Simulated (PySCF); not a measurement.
# Electron correlation in Po (polonium, neutral)

[Xe] 4f14 5d10 6s1 6p5, high-spin 3P determinant (an excited configuration). Computed with PySCF 2.14 in def2-TZVPPD with the def2 core potential (60 electrons) (7s6p4d2f, 59 functions), with a scalar-relativistic core potential. Frozen: nothing; 24 electrons correlated.

```json
{"level": "CCSD", "correlation energy (mhartree)": "-546.00"}
{"level": "(T)", "correlation energy (mhartree)": "-182.49"}
{"level": "CCSD(T)", "correlation energy (mhartree)": "-728.49"}
```

Diagnostics: T1 = 0.026, D1 = 0.1041, largest double amplitude 0.662.

Spin-orbit coupling, absent here, splits the open shell strongly. A double-excitation amplitude exceeds 0.15, a sign of near-degeneracy.

Cost of the coupled-cluster step: of the order of 100 core-seconds, for 24 correlated electrons.

The basis has no tight functions for the innermost shells, so their pair energies are far from complete.

This basis was not built for core-valence correlation, so the inner-shell part is incomplete.
